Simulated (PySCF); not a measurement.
## Structure from NMR data

The spectra below were simulated for a compound C7H13ClOSi.

1H NMR (500 MHz, computed): δ 5.66 (s, 1H), 5.61 (q, 1H), 4.98 (s, 3H), 1.57 (d, 3H), 1.48 (m, 1H), 0.98 (m, 1H), 0.95 (m, 1H), 0.32 (m, 1H), 0.13 (m, 1H).

13C{1H} NMR (computed): δ 137.7 (C), 136.6 (CH), 58.4 (CH), 27.0 (CH3), 17.0 (CH2), 13.5 (CH2), 9.3 (CH).

Level of theory: structure optimised with GFN2-xTB, shieldings: GIAO PBE0/pcSseg-1, in PySCF 2.14 (isolated molecule, a single conformation, fast rotation and ring inversion assumed for equivalent nuclei, no relativistic terms).

Referencing at the same level of theory: 1H (σ = 31.72 ppm), 13C (σ = 186.93 ppm) vs TMS.

**Question.** Choose the structure that fits.
A. CC(C)=C(C=O)[C@H](C)[SiH2]Cl
B. C[C@H](Cl)/C(=C\O[SiH3])C1CC1
C. C[SiH2]/C=C(/Cl)C(=O)C(C)C
D. CC(C)COC1=C([SiH2]Cl)C1

**Answer.** B. 

- The formula gives 2 degrees of unsaturation (1 ring in the answer).
- 7 carbon signals for 7 carbons: no two carbons are equivalent.
- Carbon types of the structure: 1 × C, 3 × CH, 2 × CH2, 1 × CH3, leaving 3 H on heteroatoms.
- δC 137.7: β carbon of an enol-ether or enamine type C=C.
- δC 136.6: alkene carbon bearing oxygen; an sp2 carbon further deshielded by the attached heteroatom.
- δC 58.4: allylic sp3 CH bonded to Cl; deshielded by the electronegative neighbour.
- δC 27.0: methyl carbon; a saturated carbon with 1 carbon neighbour and no heteroatom attached.
- δH 1.48, 0.98, 0.95, 0.32, 0.13: hydrogen on a three-membered-ring carbon; cyclopropane-type protons are shielded by the ring.

The others: C[SiH2]/C=C(/Cl)C(=O)C(C)C would give 6 carbon signals, not 7; CC(C)=C(C=O)[C@H](C)[SiH2]Cl would give 7 signals for carbon-bound and other non-exchanging H, not 9; CC(C)COC1=C([SiH2]Cl)C1 would give 6 carbon signals, not 7.

Carbons that carry Cl, above all several Cl atoms, come out too deshielded, partly because spin–orbit coupling is missing. Shifts are as computed. Against solution values, carbons near 30 ppm lie about +3 ppm off and those near 130 ppm about +5 ppm; carbons on Cl a further +6 ppm. Of 1309 compounds with measured shifts, 239 miss one by over three times the rms of a fit or turn the order of signals round; such compounds aren't used in these exercises. No couplings were computed; multiplicities are counted from neighbouring protons, with m where these are inequivalent, close in shift, in a saturated or five-membered ring or joined by F or P, and br s for small geminal =CH2 splittings.

Time and hardware: 4 timed runs behind this (PBE0/pcSseg-1 NMR shielding; inputs of 23 atoms) took 79 s to 2.5 min of wall time each, on one thread of Arm Neoverse N1 or Arm Neoverse V1. The hosts were shared with other jobs, which can slow a run.
